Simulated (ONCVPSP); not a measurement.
## Fe: ONCV pseudisation with PBE, fully relativistic reference atom.

iron (Fe), optimised norm-conserving Vanderbilt (ONCV), made with ONCVPSP 4.0.1 (PBE, fully relativistic). Core [Ar], reference 3d6 4s2. Waves: 4s: rc 1.70 bohr, ncon 4, nbas 8, qcut 3.4 1/bohr, 2 projectors, debl 3.2 Ha; p scattering state at 0.02 Ha: rc 1.35 bohr, ncon 3, nbas 7, qcut 5.4 1/bohr, 3 projectors, debl 3 Ha; 3d: rc 1.70 bohr, ncon 4, nbas 9, qcut 7.3 1/bohr, 3 projectors, debl 3.7 Ha. Local part: polynomial inside 1.25 bohr (lpopt 5, dvloc0 0 Ha). Core correction: Teter function fitted to the true core (icmod 2), fcfact 0.65.

Open shells are filled in proportion to 2j + 1.

All-electron outer shells of the reference configuration (PBE, scalar-relativistic, ld1.x):

```csv
shell,level (eV),outermost node (bohr),outermost maximum (bohr)
3p,-60.04,0.30,0.72
3d,-7.50,–,0.71
4s,-5.29,1.00,2.41
```

(1) Is a potential produced?

Answers

(1) No. ONCVPSP 4.0.1 stopped with "optimize: ERROR ps0norm > uunorm, code will stop": the continuity conditions at rc already need more norm inside rc than the all-electron wave has, so norm conservation cannot be met. It happened in the s channel.

Timing: the ONCVPSP run behind this lasted 0.29 s of wall time on one thread (processor not recorded).
